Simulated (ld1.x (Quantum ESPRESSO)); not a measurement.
**An all-electron radial function and its pseudo partner (polonium)**

Columns: radius, all-electron u(r) and pseudo u(r) of the 6s shell (level -17.22 eV) of polonium in the configuration [Xe] 4f14 5d10 6s1.75 6p4.25; PBEsol, scalar-relativistic, ultrasoft scheme, ld1.x (Quantum ESPRESSO) 7.5.

| r (bohr) | all-electron | pseudo |
| --- | --- | --- |
| 0.128 | 0.1975 | -0.1113 |
| 0.255 | -0.2467 | -0.2196 |
| 0.382 | -0.1154 | -0.3236 |
| 0.510 | 0.2627 | -0.4223 |
| 0.638 | 0.4233 | -0.5130 |
| 0.765 | 0.3418 | -0.5937 |
| 0.893 | 0.1247 | -0.6645 |
| 1.020 | -0.1274 | -0.7235 |
| 1.148 | -0.3602 | -0.7711 |
| 1.275 | -0.5450 | -0.8064 |
| 1.402 | -0.6778 | -0.8299 |
| 1.530 | -0.7630 | -0.8418 |
| 1.658 | -0.8076 | -0.8424 |
| 1.785 | -0.8202 | -0.8321 |
| 1.912 | -0.8092 | -0.8116 |
| 2.040 | -0.7811 | -0.7812 |
| 2.168 | -0.7416 | -0.7416 |
| 2.295 | -0.6953 | -0.6953 |
| 2.422 | -0.6451 | -0.6451 |
| 2.550 | -0.5932 | -0.5932 |
| 2.678 | -0.5415 | -0.5415 |
| 2.805 | -0.4919 | -0.4919 |
| 2.932 | -0.4446 | -0.4446 |
| 3.060 | -0.3998 | -0.3998 |
| 3.188 | -0.3582 | -0.3582 |
| 3.315 | -0.3202 | -0.3202 |

(1) How many radial nodes do the two functions have?

(2) At about which radius was the pseudo-wave matched?

(3) Is the pseudo-wave norm-conserving?

Answers

(1) The all-electron 6s function has n − l − 1 = 5 (the table is too coarse to show those close to the nucleus); the pseudo-wave has 0, since the states of the same l below it are removed with the core.

(2) 2.10 bohr, where the columns begin to agree (steps of 0.13 bohr).

(3) No, it belongs to an ultrasoft set: the norm inside the radius is not constrained, and the difference is carried by the augmentation charge.

The calculation behind this needed 1.8 s of wall time on one thread (processor not recorded).
